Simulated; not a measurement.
Br II, configuration [Ar] 3d10 4s2 4p2 5p2 (not the ground configuration). All-electron calculation, scalar-relativistic Kohn-Sham, PBE, spin-unpolarised, spherical densities, point nucleus. Program: a radial shooting solver on a logarithmic mesh with Libxc functionals.

Local quantities along the radius. ELF = 1/(1 + alpha^2) is the electron localisation function; alpha = (tau - tau_W)/tau_unif compares the Pauli kinetic energy density with that of the uniform gas; r v_xc is r times the local exchange-correlation potential (hartree bohr). tau is taken from the large components.

| r (bohr) | ELF | alpha | r v_xc |
|---|---|---|---|
| 0.001437 | 1.000 | 0.01931 | -0.08741 |
| 0.001932 | 1.000 | 0.01935 | -0.09978 |
| 0.002577 | 1.000 | 0.01989 | -0.1167 |
| 0.003464 | 1.000 | 0.02112 | -0.1399 |
| 0.004658 | 0.999 | 0.02329 | -0.1701 |
| 0.006262 | 0.999 | 0.02693 | -0.2081 |
| 0.008352 | 0.999 | 0.03284 | -0.2531 |
| 0.01123 | 0.998 | 0.04341 | -0.3073 |
| 0.0151 | 0.996 | 0.06337 | -0.3671 |
| 0.0203 | 0.989 | 0.1050 | -0.4276 |
| 0.02707 | 0.962 | 0.1991 | -0.4791 |
| 0.0364 | 0.834 | 0.4457 | -0.5156 |
| 0.04894 | 0.491 | 1.017 | -0.5335 |
| 0.06527 | 0.296 | 1.543 | -0.5490 |
| 0.08775 | 0.450 | 1.106 | -0.6566 |
| 0.118 | 0.730 | 0.6084 | -0.8108 |
| 0.1586 | 0.775 | 0.5394 | -0.8845 |
| 0.2116 | 0.484 | 1.033 | -0.8494 |
| 0.2844 | 0.253 | 1.719 | -0.8129 |
| 0.3824 | 0.580 | 0.8505 | -1.041 |
| 0.5142 | 0.776 | 0.5379 | -1.175 |
| 0.6858 | 0.679 | 0.6873 | -1.097 |
| 0.922 | 0.300 | 1.526 | -0.8900 |
| 1.24 | 0.256 | 1.705 | -0.8020 |
| 1.667 | 0.648 | 0.7372 | -0.8453 |
| 2.223 | 0.323 | 1.447 | -0.6812 |
| 2.989 | 0.017 | 7.630 | -0.4445 |
| 4.018 | 0.249 | 1.738 | -0.7202 |
| 5.359 | 0.465 | 1.072 | -0.7707 |
| 7.205 | 0.203 | 1.984 | -0.5206 |
| 9.687 | 0.015 | 8.005 | -0.3447 |
| 13.02 | 0.000 | 83.20 | -0.1145 |

On this mesh the ELF has minima near r = 0.065, 0.28, 1.1, 3.0 bohr, which separate the shells, and maxima near 0.14 (0.78), 0.51 (0.78), 1.7 (0.65), 5.4 (0.47).

Time and hardware: the run behind this took 0.14 s of wall time on one thread of Arm Neoverse N1. The host was shared with other jobs.
